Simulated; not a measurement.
# A reaction path, image by image

CH$_{4}$BClO, singlet, from CH₄BClO ([CH3][B]([OH])[Cl]) to CH₄BClO ([CH2][B]([OH2])[Cl]); PBE0-D4/def2-SVP. Settings:

```yaml
hamiltonian: {xc: pbe0, dispersion: d4}
neb:
  images: 5
  climbing: true
  max_iterations: 40
  initial_path: idpp
```

First end:

```
atom    x (Å)    y (Å)    z (Å)
  B1  -0.2117   0.1187   0.4614
  O2  -0.5790  -0.9549   1.1884
  C3   0.4384  -0.0316  -0.9436
  H4   0.5473  -1.0774  -1.2338
 Cl5  -0.4880   1.7430   1.1506
  H6  -0.9686  -0.7275   2.0380
  H7   1.4229   0.4451  -0.9620
  H8  -0.1613   0.4846  -1.6990
```

Second end:

```xyz
8
angstrom
B 0.1556 0.3133 0.4000
O -0.5521 -1.1092 0.5144
C 0.6912 0.6358 -0.8610
H -0.8174 -1.3818 -0.3751
Cl -0.0145 1.0686 1.9945
H -1.3273 -1.0687 1.0928
H 1.1980 1.5746 -1.0470
H 0.6665 -0.0326 -1.7187
```

The ends were relaxed with PBE0-D4 in triple zeta, so they are not quite minima here (largest force components 0.28 and 0.31 eV/Å).

Energies along the converged band: It took 20 iterations. Path lengths are measured after rigid turns and shifts between images are taken out.
| image | path length (Å) | energy (eV) |
| --- | --- | --- |
| 0 | 0.00 | 0.000 |
| 1 | 0.92 | 0.010 |
| 2 | 1.83 | 0.528 |
| 3 | 2.75 | 0.845 |
| 4 (climbing) | 3.67 | 3.738 |
| 5 | 4.55 | 3.313 |
| 6 | 5.44 | 3.262 |
Energies count from the first end.

The images between the ends:
Image 1:
```xyz
8
angstrom
B -0.1656 0.1022 0.4935
O -0.8314 -0.9578 0.9899
C 0.4767 0.0346 -0.9280
H 0.8811 -0.9696 -1.1252
Cl -0.0779 1.5882 1.4836
H -1.2216 -0.7930 1.8555
H 1.2570 0.7882 -1.0951
H -0.3184 0.2073 -1.6744
```

Image 2:
```xyz
8
angstrom
B -0.0926 0.2029 0.5761
O -0.7058 -0.9417 0.9576
C 0.4698 0.1394 -0.8699
H 0.9488 -0.8522 -0.8282
Cl 0.1876 1.5391 1.7157
H -1.6037 -0.9978 1.2624
H 1.1595 0.9069 -1.2327
H -0.3634 0.0034 -1.5811
```

Image 3:
```xyz
8
angstrom
B -0.1155 0.2981 0.6357
O -0.7502 -0.8095 1.1141
C 0.3954 0.2172 -0.8240
H 0.6600 -0.8351 -0.5328
Cl 0.3436 1.4581 1.8835
H -1.3923 -1.2338 0.5456
H 1.1763 0.9044 -1.1954
H -0.3174 0.0007 -1.6269
```

Image 4:
```xyz
8
angstrom
B 0.0260 0.3855 0.5473
O -0.5611 -1.0377 0.7124
C 0.4791 0.4358 -0.8305
H 0.1362 -1.0055 -0.1949
Cl 0.2796 1.2725 2.0361
H -1.5156 -1.1225 0.5633
H 1.2667 1.0984 -1.1985
H -0.1109 -0.0265 -1.6353
```

Image 5:
```xyz
8
angstrom
B 0.1890 0.3392 0.4973
O -0.6049 -1.0558 0.6186
C 0.5764 0.6088 -0.8406
H -0.3968 -1.4416 -0.2492
Cl 0.3505 1.0442 2.1100
H -1.5667 -0.9450 0.6813
H 1.2247 1.4397 -1.1235
H 0.2277 0.0104 -1.6940
```

The band counts as converged below 0.05 eV/Å. Hardware: 2 CPU threads of an Arm Neoverse V2, shared host. Wall time about 3.1 min.
